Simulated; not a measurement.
Sn3+, 47 electrons, occupied as [Kr] 4d10 5s1. Calculated with a radial shooting solver on a logarithmic mesh with Libxc functionals: Dirac Kohn-Sham, B86b exchange with PBE correlation, spin-unpolarised, spherical densities, finite nucleus; Fermi nuclear charge, rms radius 4.6519 fm.

Unscreened Slater integrals over Kohn-Sham orbitals (eV). Large and small components are both included. Empty in this configuration: 5p1/2.

F0(5s1/2,5s1/2): 11.552
F0(5s1/2,4d5/2): 13.985
G2(5s1/2,4d5/2): 2.0580
F0(5s1/2,4d3/2): 14.012
G2(5s1/2,4d3/2): 1.9936
F0(5s1/2,4p3/2): 14.363
G1(5s1/2,4p3/2): 1.0386
F0(5s1/2,5p1/2): 10.709
G1(5s1/2,5p1/2): 7.2439
F0(4d5/2,4d5/2): 22.667
F2(4d5/2,4d5/2): 11.390
F4(4d5/2,4d5/2): 7.4998
F0(4d5/2,4d3/2): 22.803
F2(4d5/2,4d3/2): 11.456
G2(4d5/2,4d3/2): 11.448
G4(4d5/2,4d3/2): 7.5395
F0(4d5/2,4p3/2): 24.702
F2(4d5/2,4p3/2): 12.413
G1(4d5/2,4p3/2): 15.758
G3(4d5/2,4p3/2): 9.6975
F0(4d5/2,5p1/2): 12.428
G3(4d5/2,5p1/2): 1.2312
F0(4d3/2,4d3/2): 22.942
F2(4d3/2,4d3/2): 11.526
F0(4d3/2,4p3/2): 24.878
F2(4d3/2,4p3/2): 12.534
G1(4d3/2,4p3/2): 15.934
G3(4d3/2,4p3/2): 9.8118
F0(4d3/2,5p1/2): 12.447
G1(4d3/2,5p1/2): 1.3553
F0(4p3/2,4p3/2): 27.372
F2(4p3/2,4p3/2): 14.353
F0(4p3/2,5p1/2): 12.700
G2(4p3/2,5p1/2): 0.76061
F0(5p1/2,5p1/2): 10.059

The run behind this took 0.18 s of wall time on one thread of Arm Neoverse N1. The host was shared with other jobs, which can slow a run.
